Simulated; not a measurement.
Values are calculated unless marked as measured or tabulated.
The curium ion Cm45+, 51 electrons, occupied as [Kr] 4d10 4f5 (the NIST ground configuration). Code: a radial shooting solver on a logarithmic mesh with Libxc functionals. Model: scalar-relativistic Kohn-Sham, exchange-only LDA, spin-polarised, spherical densities, point nucleus; open shells are filled with parallel spins first (spin-orbit coupling, left out, can overturn this in heavy ions).

X-ray form factor f0, the Fourier transform of the density (f0(0) = 51):

| sin(theta)/lambda (1/angstrom) | f0 (electrons) |
|---|---|
| 0.05 | 50.949 |
| 0.1 | 50.795 |
| 0.15 | 50.540 |
| 0.2 | 50.187 |
| 0.25 | 49.738 |
| 0.3 | 49.198 |
| 0.4 | 47.862 |
| 0.5 | 46.224 |
| 0.6 | 44.338 |
| 0.8 | 40.055 |
| 1 | 35.486 |
| 1.25 | 29.998 |
| 1.5 | 25.265 |
| 2 | 18.737 |

Timing: the calculation behind this took 0.29 s of wall time on one thread (processor not recorded).
